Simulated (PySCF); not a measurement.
# SMILES F[C@@H]1[SiH2]C[C@H]1S[SiH3], C3H9FSSi2

Geometry:
| atom | x (Å) | y (Å) | z (Å) |
| --- | --- | --- | --- |
| F1 | -0.166 | 1.640 | 1.112 |
| C2 | -0.669 | 0.873 | 0.076 |
| Si3 | -2.416 | 0.065 | 0.257 |
| C4 | -1.270 | -1.360 | -0.303 |
| C5 | -0.025 | -0.513 | 0.002 |
| S6 | 1.299 | -0.691 | -1.248 |
| Si7 | 2.836 | 0.499 | -0.346 |
| H8 | -0.507 | 1.453 | -0.837 |
| H9 | -2.861 | -0.001 | 1.644 |
| H10 | -3.431 | 0.546 | -0.672 |
| H11 | -1.331 | -1.571 | -1.370 |
| H12 | -1.286 | -2.312 | 0.221 |
| H13 | 0.403 | -0.766 | 0.972 |
| H14 | 3.990 | 0.211 | -1.178 |
| H15 | 2.976 | 0.033 | 1.028 |
| H16 | 2.449 | 1.903 | -0.393 |

The calculation used PySCF, TDDFT B3LYP/def2-SVPD circular dichroism and optical rotation, one conformer, gas phase. Geometry: GFN2-xTB.

The molecule is flexible and this is one conformer; a measurement averages over conformers. States above about 6.6 eV (minus the energy of the highest occupied orbital) lie near or above the ionisation threshold and depend on the basis.

Question: Draw the ECD and absorption spectra from the lowest 12 states, each a Gaussian of half-width 0.25 eV at 1/e height.

Answer: 
```
E (eV)  λ (nm)  Δε (L mol⁻¹ cm⁻¹)  ε (L mol⁻¹ cm⁻¹)
  4.78     259              +0.03               7.9
  4.93     251              +0.57              83.9
  5.08     244              +3.86               450
  5.23     237             +11.24              1260
  5.38     230             +12.87              2020
  5.53     224              +0.33              2300
  5.68     218             -11.54              2020
  5.83     213             -13.10              1260
  5.98     207             -10.91               786
  6.13     202              -3.69               735
  6.28     197              +1.73               808
  6.43     193              -9.61              1540
  6.58     188             -30.09              3590
  6.73     184             -28.05              6210
```
Δε uses R in velocity form, ε uses f in length form. Only the states computed contribute, so the short-wavelength end is incomplete.

Timing: the PySCF run behind this (16 atoms in its input) took 1.8 min (wall time) on one thread of Arm Neoverse V2, with a peak memory of 1 GiB. The host was shared with other jobs, which can slow a run.
